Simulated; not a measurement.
Reactions of C$_{3}$H$_{7}$BO (`CC1CB1O`).

Computed with an electronic-structure code on PBE0-D4/def2-TZVP structures; ΔE is electronic, products minus reactants. CBS: MP2 limit from def2 TZ/QZ plus the TZ coupled-cluster correction, frozen cores. This one scheme is used for every species, atoms too. No spin–orbit coupling; open shells (•) take unrestricted orbitals. Spin–orbit coupling would lower the free atoms: a little for B, C, O. For Br, Ga outer-core shells are correlated without core-valence functions, so the limit isn't a true one: a few kJ/mol of doubt a bond, and 10 to 20 or more in all where bonds break to atoms. Scalar relativity is left out up to krypton. Each species was taken in one conformer, which may not be the lowest.

(1) Order these by ΔE at CCSD(T)/CBS, lowest first. (Estimate.)
A. `CC1CB1O` + H₂ → `OB1CC1` + CH₄
B. `CC1CB1O` → `[CH2]` (triplet) + `OB1CC1`
C. `CC1CB1O` + H₂ → `CC1BC1` + H₂O
D. `CC1CB1O` + `[OH][Ga]([Br])[O][SiH3]` → `C[O][Ga]([Br])[O][SiH3]` + `OB1CC1`
E. `CC1CB1O` → B• + 3 C• + 7 H• + O•
F. `CC1CB1O` + `BN=C` → `BN=CC` + `OB1CC1`
G. `CC1CB1O` + HBr → `OB1CC1Br` + CH₄

Largest T1 diagnostic: 0.016, for `BN=C`.

Answers

(1) A (-68.0 kJ/mol), F (-24.8 kJ/mol), G (+3.9 kJ/mol), D (+60.7 kJ/mol), C (+103.5 kJ/mol), B (+435.1 kJ/mol), E (+4881.5 kJ/mol).

Wall times of runs on species here: PBE0-D4/def2-TZVP vibrational analysis (11 runs), 0.15 s to 4 min each. They ran on 2 to 4 threads of various AMD EPYC and Arm Neoverse processors (where recorded), plus one NVIDIA H100 GPU for one of the runs. Some shared hosts and GPUs; development build.
